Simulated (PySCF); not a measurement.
Al(H)(Cl)2(NH3) (AlCl2H4N), SMILES N.[Cl][AlH][Cl] (of its parts, which are bonded in the computed structure), neutral, multiplicity 1. Atoms are numbered in the order given.

```xyz
8

Al     0.6446    -0.1217     0.0000
H      2.1886    -0.4610     0.0000
Cl    -0.2071     0.6543     1.8026
Cl    -0.2071     0.6543    -1.8026
N     -0.2961    -1.9278     0.0000
H     -0.8935    -1.9882     0.8278
H      0.3339    -2.7316     0.0000
H     -0.8935    -1.9882    -0.8278
```

The structure is a stationary point at PBE0-D3(BJ)/def2-SVP.

The numbers are results of C-PCM-B3LYP/def2-SVP (PySCF), not measurements.

The values are the electrostatic part of the solvation free energy, E(continuum) − E(gas) at the gas-phase geometry, in a cavity of scaled van der Waals radii (PySCF's table); cavitation and dispersion terms are not included. A continuum can't describe solvent molecules that bind to the metal. In vacuum the orbital gap is 7.58 eV. The dipole moment in vacuum is 6.17 D.

Computed values in water (ε = 78.36), N,N-dimethylformamide (ε = 37.22), tetrahydrofuran (ε = 7.43):
```tsv
solvent	ε	ΔG(elec) (kcal/mol)	dipole (D)	gap (eV)
water	78.36	-15.0	7.42	8.83
N,N-dimethylformamide	37.22	-14.8	7.40	8.83
tetrahydrofuran	7.43	-12.9	7.24	8.80
```
